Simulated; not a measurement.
Problem. These are the eigenvalues of the occupied orbitals of an atom or ion with whole-number occupations (eV). Method: Dirac Kohn-Sham, LB94 model potential, spin-unpolarised, spherical densities, finite nucleus; Fermi nuclear charge, rms radius of each element as measured or else 0.836 A^(1/3) + 0.57 fm; computed with a radial shooting solver on a logarithmic mesh with Libxc functionals.

| orbital | eigenvalue |
|---|---|
| 1s1/2 | -119581.0 |
| 2s1/2 | -22843.47 |
| 2p1/2 | -22093.95 |
| 2p3/2 | -18025.64 |
| 3s1/2 | -6151.515 |
| 3p1/2 | -5801.444 |
| 3p3/2 | -4861.252 |
| 3d3/2 | -4295.214 |
| 3d5/2 | -4105.167 |
| 4s1/2 | -1924.986 |
| 4p1/2 | -1765.334 |
| 4p3/2 | -1518.510 |
| 4d3/2 | -1260.447 |
| 4d5/2 | -1214.832 |
| 4f5/2 | -876.1558 |
| 4f7/2 | -863.9178 |
| 5s1/2 | -772.0923 |
| 5p1/2 | -706.8643 |
| 5p3/2 | -639.1615 |
| 5d3/2 | -538.4733 |

Which element is it, and in what charge state? The configuration may be excited. Open shells, if any, fill j = l - 1/2 first.

Solution. Z = 93, neptunium, charge +21: Np21+ in [Xe] 4f14 5d4. The list shows which subshells hold electrons but not how many an open one holds; the 1s level, -4394.5 hartree, gives Z - s = 93.7 by -(Z - s)^2/2, which with screening and relativity narrows Z to a few neighbours, and the depths of the outer levels then fix element, charge and occupations together.

The run behind this needed 0.32 s of wall time on one thread (processor not recorded).
